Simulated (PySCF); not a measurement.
C₆H₉FO₂.
SMILES: `C1=COC[C@@H](F)[C@@H]1OC`

The closed-shell ground state was solved at several levels (PySCF, density fitting, gas phase, non-relativistic). Isolated species at its PBE0-D3(BJ)/def2-SVP geometry (one conformer only).

```
            level  basis functions  HOMO (eV)  LUMO (eV)  gap (eV)  dipole (D)
 wB97X-D/pcSseg-1              198      -8.60       2.24     10.84        0.64
wB97X-D/def2-SVPD              261      -8.65       2.10     10.75        0.63
```

(1) What might PBE0/pcSseg-1 (198 basis functions) give for the same quantities?

(2) Over all these levels, which gives the widest orbital gap and which the narrowest?

(3) How far do the dipole and the HOMO energy spread over the levels?

Results:

(1) HOMO -6.73 eV, LUMO 0.42 eV, gap 7.15 eV, dipole 0.62 D.

(2) wB97X-D/pcSseg-1 (range-separated hybrid) has the widest, 10.84 eV, and PBE0/pcSseg-1 (global hybrid, 25 % exact exchange) the narrowest, 7.15 eV. The two share the basis. From the narrowest to the widest the HOMO moves by -1.87 eV and the LUMO by +1.82 eV.

(3) The dipole runs from 0.62 to 0.64 D (mean 0.63 D) and the HOMO from -8.65 to -6.73 eV.

Wall time of the runs with 18 atoms in the input: PBE0/pcSseg-1 NMR shielding, 82 s; wB97X-D/pcSseg-1 NMR shielding, 1.8 min; TDDFT wB97X-D/def2-SVPD, 12 min. They ran on one thread of Intel Xeon at 2.5 GHz. The times give a sense of scale, and aren't a controlled comparison. The hosts were shared with other jobs, which can slow a run.
